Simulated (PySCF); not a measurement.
# Spinor energies of Rn⁺ (radon, charge +1)

Start: [Xe] 4f14 5d10 6s2 6p5; 6p1/2 filled at m_j = +1/2; 6p3/2 filled at m_j = -3/2, -1/2, +1/2, +3/2. Calculated with PySCF 2.14 in x2c-TZVPall-2c with one added diffuse shell each of s, p, d, f type (12s12p10d4f, 126 functions): generalised Hartree-Fock with the X2C-1e Hamiltonian and a Gaussian nucleus; one run each with spin-orbit coupling (SO) screened by Boettger's factors, then bare. This is a chosen level, not necessarily the ground level.

| spinor shell | electrons | ε, screened SO (eV) | ε, bare SO (eV) | weight of nominal j (bare SO) | rms radius, bare SO (bohr) |
| --- | --- | --- | --- | --- | --- |
| 1s1/2 | 2 | -98941.3 | -98938.3 | 1.000 | 0.0169 |
| 2s1/2 | 2 | -18185.6 | -18184.6 | 1.000 | 0.0683 |
| 2p1/2 | 2 | -17470.9 | -17531.8 | 1.000 | 0.0574 |
| 2p3/2 | 4 | -14716.4 | -14699.3 | 1.000 | 0.0664 |
| 3s1/2 | 2 | -4544.1 | -4543.8 | 1.000 | 0.174 |
| 3p1/2 | 2 | -4221.2 | -4234.8 | 1.000 | 0.166 |
| 3p3/2 | 4 | -3590.3 | -3586.3 | 1.000 | 0.184 |
| 3d3/2 | 4 | -3072.3 | -3083.1 | 1.000 | 0.160 |
| 3d5/2 | 6 | -2940.5 | -2933.7 | 1.000 | 0.165 |
| 4s1/2 | 2 | -1132.8 | -1132.7 | 1.000 | 0.379 |
| 4p1/2 | 2 | -989.32 | -992.82 | 1.000 | 0.380 |
| 4p3/2 | 4 | -828.64 | -827.61 | 1.000 | 0.416 |
| 4d3/2 | 4 | -596.52 | -599.05 | 1.000 | 0.420 |
| 4d5/2 | 6 | -565.76 | -564.18 | 1.000 | 0.432 |
| 4f5/2 | 6 | -260.10 | -262.02 | 1.000 | 0.439 |
| 4f7/2 | 8 | -253.04 | -251.54 | 1.000 | 0.444 |
| 5s1/2 | 2 | -238.69 | -238.68 | 1.000 | 0.821 |
| 5p1/2 | 2 | -184.07 | -184.82 | 1.000 | 0.872 |
| 5p3/2 | 4 | -150.87 | -150.66 | 1.000 | 0.951 |
| 5d3/2 | 4 | -69.657 | -70.065 | 1.000 | 1.12 |
| 6s1/2 | 2 | -37.890 | -37.895 | 0.998 | 2.00 |
| 6p1/2 | 1 | -24.493 | -24.596 | 1.000 | 2.28 |
| 6p3/2 | 4 | -18.999 | -18.979 | 0.999 | 2.59 |

(1) Where does 5d5/2 lie, and what is the 5d spin-orbit splitting (bare SO)?

```tsv
quantity	screened SO	bare SO
E (hartree)	-23589.00432	-23592.02565
M_J	1/2	1/2
⟨J²⟩	0.764	0.764
⟨L²⟩	2.304	2.324
⟨S²⟩	1.030	1.050
```

Each row is a mean over spinors that exchange with the open shell spreads, by up to 1.083 eV (6s1/2).

Breit and QED terms are absent; they matter most for the inner s and p1/2 levels.

Densities and radii are taken from the X2C orbitals without a picture-change correction, which distorts them close to the nucleus.

Answers

(1) At -64.680 eV, 5.385 eV above 5d3/2.

Time and hardware: two timed runs behind this took 11 s of wall time each, on one thread of Arm Neoverse V2. The hosts were shared with other jobs. Work shared with other runs, such as the integrals, isn't counted.
